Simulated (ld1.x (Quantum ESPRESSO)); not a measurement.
**Logarithmic derivatives: Pr, ultrasoft**

Pr (Z = 59), ultrasoft, made with ld1.x (Quantum ESPRESSO) 7.5 (LDA (PZ), fully relativistic). Core [Kr], reference 4d10 4f3 5s2 5p6 5d0.5 6s1.5 6p0. Waves: 5s (bound): rcut 2.40, rcutus 2.75 bohr; 6s (bound): rcut 2.40, rcutus 2.75 bohr; 5p (bound): rcut 2.30, rcutus 2.95 bohr; 6p (bound, empty): rcut 2.30, rcutus 2.95 bohr; 4d (bound): rcut 1.05, rcutus 1.20 bohr; 5d (bound): rcut 1.05, rcutus 1.20 bohr; 4f (bound): rcut 1.30, rcutus 1.70 bohr; 4f channel at 0.85 Ry: rcut 1.30, rcutus 1.70 bohr. Local part: all-electron potential smoothed inside 1.80 bohr (lloc = -2). Core correction: Bessel-smoothed model core inside 1.00 bohr. Augmentation charge: built from norm-conserving waves at rcut, not smoothed further.

Open shells are filled in proportion to 2j + 1 (rel_dist='average').

The phase is arctan(r·u′/u) with u = r·R(r), unwrapped; energies in Ry, scanned from -10 to 5 Ry. A pole is an energy at which the radial function vanishes at the test radius. The pseudo phase is shifted by a multiple of π to meet the all-electron one at the reference energy, and phase errors are pseudo minus all-electron; the curves can meet again beyond the range given. Levels narrower than the energy grid can be missing from the lists of poles.

Problem. For each channel, where are the poles, and over which energies does the pseudopotential scatter like the atom?

Solution.

```tsv
channel	radius (bohr)	reference energy (Ry)	poles, all-electron	poles, pseudo	unbroken range about the reference energy with phases within 0.05 rad	phase error 1 Ry above the reference energy (rad)
s	3.21	-0.25	-2.77, 2.20	-2.90, 3.65	not even at the reference energy	+1.342
p1/2	3.21	-0.10	-1.56, 3.11	-1.68, 0.67	not even at the reference energy	-1.260
p3/2	3.21	-0.08	-1.31, 3.39	-1.43	not even at the reference energy	+1.133
d3/2	3.21	-0.14	0.56	0.95	not even at the reference energy	+0.110
d5/2	3.21	-0.13	0.60	0.96, 4.57	not even at the reference energy	+0.100
f5/2	3.21	-0.08	-0.02, 2.99	-0.17, 2.86	not even at the reference energy	-0.149
f7/2	3.21	-0.05	0.00, 3.00	-0.14, 2.88	not even at the reference energy	-0.157
```

A Bessel basis up to 400 Ry misses an occupied level by 1.94 Ry, so cutoffs and ghosts were not judged. Its overlap operator is not positive definite in a basis up to 400 Ry (lowest eigenvalue p1/2 -0.03), so the file is unfit for use: the generalised eigenproblem breaks down once the basis is large enough, and its test numbers describe a broken file. The potential misses its own reference levels by up to 2.2 eV, so it is not fit for use.

Phases in the s channel:

```json
{"E (Ry)": "-10.00", "all-electron": "1.468", "pseudo": "1.468"}
{"E (Ry)": "-9.76", "all-electron": "1.466", "pseudo": "1.466"}
{"E (Ry)": "-9.52", "all-electron": "1.465", "pseudo": "1.465"}
{"E (Ry)": "-9.28", "all-electron": "1.464", "pseudo": "1.463"}
{"E (Ry)": "-9.04", "all-electron": "1.462", "pseudo": "1.462"}
{"E (Ry)": "-8.80", "all-electron": "1.460", "pseudo": "1.460"}
{"E (Ry)": "-8.56", "all-electron": "1.458", "pseudo": "1.458"}
{"E (Ry)": "-8.32", "all-electron": "1.457", "pseudo": "1.456"}
{"E (Ry)": "-8.08", "all-electron": "1.455", "pseudo": "1.455"}
{"E (Ry)": "-7.84", "all-electron": "1.453", "pseudo": "1.453"}
{"E (Ry)": "-7.60", "all-electron": "1.451", "pseudo": "1.450"}
{"E (Ry)": "-7.36", "all-electron": "1.448", "pseudo": "1.448"}
{"E (Ry)": "-7.12", "all-electron": "1.446", "pseudo": "1.446"}
{"E (Ry)": "-6.88", "all-electron": "1.444", "pseudo": "1.443"}
{"E (Ry)": "-6.64", "all-electron": "1.441", "pseudo": "1.441"}
{"E (Ry)": "-6.40", "all-electron": "1.438", "pseudo": "1.438"}
{"E (Ry)": "-6.16", "all-electron": "1.435", "pseudo": "1.435"}
{"E (Ry)": "-5.92", "all-electron": "1.431", "pseudo": "1.432"}
{"E (Ry)": "-5.68", "all-electron": "1.428", "pseudo": "1.428"}
{"E (Ry)": "-5.44", "all-electron": "1.424", "pseudo": "1.424"}
{"E (Ry)": "-5.20", "all-electron": "1.420", "pseudo": "1.420"}
{"E (Ry)": "-4.96", "all-electron": "1.415", "pseudo": "1.415"}
{"E (Ry)": "-4.72", "all-electron": "1.409", "pseudo": "1.410"}
{"E (Ry)": "-4.48", "all-electron": "1.403", "pseudo": "1.404"}
{"E (Ry)": "-4.24", "all-electron": "1.396", "pseudo": "1.397"}
{"E (Ry)": "-4.00", "all-electron": "1.388", "pseudo": "1.389"}
{"E (Ry)": "-3.76", "all-electron": "1.377", "pseudo": "1.377"}
{"E (Ry)": "-3.52", "all-electron": "1.362", "pseudo": "1.360"}
{"E (Ry)": "-3.28", "all-electron": "1.337", "pseudo": "1.324"}
{"E (Ry)": "-3.04", "all-electron": "1.262", "pseudo": "0.943"}
{"E (Ry)": "-2.80", "all-electron": "-1.500", "pseudo": "-1.678"}
{"E (Ry)": "-2.56", "all-electron": "-1.723", "pseudo": "-1.737"}
{"E (Ry)": "-2.32", "all-electron": "-1.764", "pseudo": "-1.762"}
{"E (Ry)": "-2.08", "all-electron": "-1.791", "pseudo": "-1.781"}
{"E (Ry)": "-1.84", "all-electron": "-1.817", "pseudo": "-1.800"}
{"E (Ry)": "-1.60", "all-electron": "-1.845", "pseudo": "-1.819"}
{"E (Ry)": "-1.36", "all-electron": "-1.879", "pseudo": "-1.841"}
{"E (Ry)": "-1.12", "all-electron": "-1.924", "pseudo": "-1.867"}
{"E (Ry)": "-0.88", "all-electron": "-1.988", "pseudo": "-1.899"}
{"E (Ry)": "-0.64", "all-electron": "-2.084", "pseudo": "-1.940"}
{"E (Ry)": "-0.40", "all-electron": "-2.249", "pseudo": "-1.995"}
{"E (Ry)": "-0.16", "all-electron": "-2.571", "pseudo": "-2.070"}
{"E (Ry)": "0.08", "all-electron": "-3.186", "pseudo": "-2.182"}
{"E (Ry)": "0.32", "all-electron": "-3.847", "pseudo": "-2.361"}
{"E (Ry)": "0.56", "all-electron": "-4.213", "pseudo": "-2.662"}
{"E (Ry)": "0.80", "all-electron": "-4.398", "pseudo": "-3.133"}
{"E (Ry)": "1.04", "all-electron": "-4.505", "pseudo": "-3.650"}
{"E (Ry)": "1.28", "all-electron": "-4.574", "pseudo": "-4.014"}
{"E (Ry)": "1.52", "all-electron": "-4.623", "pseudo": "-4.231"}
{"E (Ry)": "1.76", "all-electron": "-4.660", "pseudo": "-4.364"}
{"E (Ry)": "2.00", "all-electron": "-4.691", "pseudo": "-4.453"}
{"E (Ry)": "2.24", "all-electron": "-4.716", "pseudo": "-4.516"}
{"E (Ry)": "2.48", "all-electron": "-4.740", "pseudo": "-4.564"}
{"E (Ry)": "2.72", "all-electron": "-4.762", "pseudo": "-4.602"}
{"E (Ry)": "2.96", "all-electron": "-4.784", "pseudo": "-4.634"}
{"E (Ry)": "3.20", "all-electron": "-4.806", "pseudo": "-4.662"}
{"E (Ry)": "3.44", "all-electron": "-4.831", "pseudo": "-4.689"}
{"E (Ry)": "3.68", "all-electron": "-4.859", "pseudo": "-4.716"}
{"E (Ry)": "3.92", "all-electron": "-4.893", "pseudo": "-4.745"}
{"E (Ry)": "4.16", "all-electron": "-4.936", "pseudo": "-4.780"}
{"E (Ry)": "4.40", "all-electron": "-4.997", "pseudo": "-4.829"}
{"E (Ry)": "4.64", "all-electron": "-5.091", "pseudo": "-4.909"}
{"E (Ry)": "4.88", "all-electron": "-5.258", "pseudo": "-5.094"}
```

Cost: the run behind this took 6 s (wall time) on one thread (processor not recorded).
